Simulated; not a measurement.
Reactions of `NC1=C(CCl)[SiH2]1`.

Calculated with an electronic-structure code (gas phase, PBE0-D4/def2-TZVP geometries, no zero-point term in ΔE). CCSD(T)/CBS adds triple-zeta CCSD(T) − MP2 to the extrapolated MP2 energy (def2 sets, frozen cores). This one scheme is used for every species, atoms too. DFT in def2-TZVPP. No spin–orbit coupling; open shells (•) take unrestricted orbitals. Spin–orbit coupling would lower the free atoms: a little for C, Cl, Si. One conformer a species, not always the lowest. Close contacts that the SMILES don't draw, and that count in the energies: Cl···Al 2.56 Å in `[AlH2][SiH]([SiH3])CCl`.

| reaction | r2SCAN-D4 (kJ/mol) | ωB97X-V (kJ/mol) |
| --- | --- | --- |
| `NC1=C(CCl)[SiH2]1` → 3 C• + Cl• + 6 H• + N• + Si• | 4503 | 4503 |
| `NC1=C(CCl)[SiH2]1` → `C[Si](C)(Cl)C#N` | -364 | -373 |
| `NC1=C(CCl)[SiH2]1` → `C[Si]1(Cl)CC1=N` | -151 | -147 |
| `NC1=C(CCl)[SiH2]1` + `C[O][AlH2]` → `[AlH2][O]CCCl` + `NC1=C[SiH2]1` | 6 | 3 |
| `NC1=C(CCl)[SiH2]1` + `[AlH2][SiH2][SiH3]` → `[AlH2][SiH]([SiH3])CCl` + `NC1=C[SiH2]1` | -24 | -22 |
| `NC1=C(CCl)[SiH2]1` + H₂ → `ClCC1=C[SiH2]1` + NH₃ | -26 | -35 |
| `NC1=C(CCl)[SiH2]1` + H₂ → `NC1=C[SiH2]1` + `CCl` | -34 | -39 |

(1) Give the CCSD(T)/CBS values in the same order. (Estimate.)

Largest T1 diagnostic: 0.013, for `[AlH2][SiH2][SiH3]`.

Results:

(1) Computed: 4470, -388, -150, 3, -24, -44, -36 kJ/mol.

Wall times of runs on species here (2 to 13 atoms): PBE0-D4/def2-TZVPP single point (12 runs), 0.05 to 4.8 s each; PBE0-D4/def2-TZVP vibrational analysis (10 runs), 0.15 s to 4.1 min each. They ran on 2 to 4 threads of various AMD EPYC, Arm Neoverse and Intel Xeon processors (where recorded). Some hosts were shared, and the program was a development build.
